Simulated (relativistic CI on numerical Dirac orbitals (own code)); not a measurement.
**Th4+: N4,5 absorption edge**

Computed with this model: Dirac-Coulomb-Breit CI, KLI orbitals optimised for each configuration, QED by a radiative potential, valence Slater integrals scaled by 0.8, multiplet model of core-to-valence dipole absorption; configurations [Xe] 4f14 5d10 6s2 6p6 → [Kr] 4d9 4f14 5s2 5p6 5d10 5f 6s2 6p6; 300 K; Lorentzian 1.8 eV and Gaussian 0.5 eV FWHM. Energies are those of the free ion, without screening or charge transfer. The branching ratio is the share of the lower-energy edge in the whole absorption, uncertain by about 0.02 where the edges overlap. S is read from ⟨S²⟩ = S(S + 1).

Computed curve for free ion, scaled to 100 at the maximum (points under 2 are left out and the grid is thinned):

| Energy (eV) | Intensity |
| --- | --- |
| 675.75 | 2.2 |
| 676.25 | 2.5 |
| 676.50 | 2.8 |
| 677.00 | 3.3 |
| 677.25 | 3.7 |
| 677.75 | 4.5 |
| 678.00 | 5.1 |
| 678.50 | 6.5 |
| 678.75 | 7.5 |
| 679.25 | 10.2 |
| 679.50 | 12.1 |
| 680.00 | 17.8 |
| 680.25 | 22.1 |
| 680.75 | 35.8 |
| 681.00 | 46.6 |
| 681.50 | 77.1 |
| 681.75 | 92.3 |
| 682.25 | 96.2 |
| 682.50 | 82.8 |
| 683.00 | 50.9 |
| 683.25 | 38.9 |
| 683.75 | 23.6 |
| 684.00 | 18.9 |
| 684.50 | 12.7 |
| 684.75 | 10.7 |
| 685.25 | 7.8 |
| 685.50 | 6.8 |
| 686.00 | 5.3 |
| 686.25 | 4.7 |
| 686.75 | 3.8 |
| 687.00 | 3.4 |
| 687.50 | 2.9 |
| 687.75 | 2.6 |
| 688.25 | 2.2 |
| 688.50 | 2.1 |
| 714.50 | 2.4 |
| 714.75 | 2.6 |
| 715.25 | 3.3 |
| 715.50 | 3.8 |
| 716.00 | 5.1 |
| 716.25 | 6.0 |
| 716.75 | 8.6 |
| 717.00 | 10.6 |
| 717.50 | 16.8 |
| 717.75 | 21.8 |
| 718.25 | 37.0 |
| 718.50 | 46.1 |
| 719.00 | 54.5 |
| 719.25 | 49.7 |
| 719.75 | 32.1 |
| 720.00 | 24.6 |
| 720.50 | 14.7 |
| 720.75 | 11.6 |
| 721.25 | 7.7 |
| 721.50 | 6.4 |
| 722.00 | 4.7 |
| 722.25 | 4.0 |
| 722.75 | 3.1 |
| 723.00 | 2.7 |
| 723.50 | 2.2 |

The ground state has S = 0.00, and the centroid lies at 695.03 eV.
